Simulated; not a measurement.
Reaction (formal hydrolysis of a W–N bond): `C[N]=[W]([NH2])(=[O])[F]` + H₂O → `C[N]=[W](=[O])([OH])[F]` + NH₃

Calculated with an electronic-structure code (gas phase, PBE0-D4/def2-TZVP geometries, no zero-point term in ΔE). CCSD(T)/CBS adds triple-zeta CCSD(T) − MP2 to the extrapolated MP2 energy (def2 sets, frozen cores). This one scheme is used for every species. Functionals use def2-TZVPP. B3LYP here is the variant with VWN-RPA as its local correlation; programs differ in this. HSE06 is defined as in plane-wave codes. Elements past krypton have def2 core potentials. For W outer-core shells are correlated without core-valence functions, which leaves a few kJ/mol of doubt a bond. One conformer a species, not always the lowest.

| level | ΔE (kJ/mol) | difference from CCSD(T)/CBS |
| --- | --- | --- |
| LDA (SPW92) | -23.1 | -3.6 |
| PBE-D4 | -25.6 | -6.1 |
| revPBE-D4 | -24.9 | -5.4 |
| BLYP-D4 | -27.5 | -8.0 |
| r2SCAN-D4 | -29.5 | -10.0 |
| B97M-V | -33.3 | -13.8 |
| PBE0-D4 | -23.3 | -3.8 |
| B3LYP-D4 | -25.7 | -6.2 |
| r2SCAN0-D4 | -25.9 | -6.4 |
| HSE06-D4 | -23.3 | -3.8 |
| BHLYP-D4 | -24.8 | -5.3 |
| CAM-B3LYP-D4 | -27.2 | -7.7 |
| ωB97X-V | -27.6 | -8.1 |
| B2PLYP | -27.1 | -7.6 |
| PBE-QIDH | -23.0 | -3.5 |
| PBE | -27.6 | -8.1 |
| revPBE | -29.1 | -9.6 |
| BLYP | -31.4 | -11.9 |
| r2SCAN | -30.0 | -10.5 |
| PBE0 | -25.0 | -5.5 |
| B3LYP | -28.9 | -9.4 |
| r2SCAN0 | -26.6 | -7.1 |
| HSE06 | -24.9 | -5.4 |
| BHLYP | -27.6 | -8.1 |
| CAM-B3LYP | -29.0 | -9.5 |
| LC-ωPBE | -27.9 | -8.4 |
| RPA@PBE/def2-TZVPP | -22.7 | -3.2 |
| HF/def2-SVP | -27.3 | -7.8 |
| MP2/def2-SVP | -25.1 | -5.6 |
| CCSD/def2-SVP | -24.4 | -4.9 |
| HF/def2-TZVPP | -29.4 | -9.9 |
| MP2/def2-TZVPP | -20.4 | -0.9 |
| SCS-MP2/def2-TZVPP | -23.1 | -3.6 |
| CCSD/def2-TZVPP | -21.8 | -2.3 |
| CCSD(T)/def2-TZVPP | -21.6 | -2.1 |
| HF/def2-QZVPP | -29.2 | -9.7 |
| SCS-MP2/def2-QZVPP | -21.9 | -2.4 |
| HF/CBS(def2) | -29.1 | -9.6 |
| MP2/CBS(def2) | -18.4 | 1.1 |
| CCSD/CBS(def2) | -19.7 | -0.2 |
| CCSD(T)/CBS | -19.5 | 0 |

Largest T1 diagnostic among the species: 0.020, so the coupled-cluster value is less sure than usual.

From r2SCAN to r2SCAN0 (25 % exact exchange), in def2-TZVPP and without D4, ΔE moves by +3.4 kJ/mol. At CCSD(T), def2-SVP lies −5.2 kJ/mol from the extrapolated value and def2-TZVPP −2.1 kJ/mol.

CCSD(T)/CBS has its own doubt, a few kJ/mol and more with outer-core shells, so smaller differences from it don't rank the levels.

Wall times of runs on species here (3 to 11 atoms): revPBE-D4/def2-TZVPP single point (4 runs), 0.2 to 3.1 s each; PBE-D4/def2-TZVPP single point (4 runs), 0.25 to 3.8 s each; r2SCAN0-D4/def2-TZVPP single point (4 runs), 0.4 to 7.5 s each; wB97X-V/def2-TZVPP single point (4 runs), 0.5 to 13 s each; PBE0-D4/def2-TZVP relaxation (4 runs), 0.8 to 64 s each; CCSD(T)/def2-TZVPP single point (4 runs), 0.3 s to 13 min each. They ran on 2 to 4 threads of various AMD EPYC, Arm Neoverse and Intel Xeon processors (where recorded). Some hosts were shared, and the program was a development build.
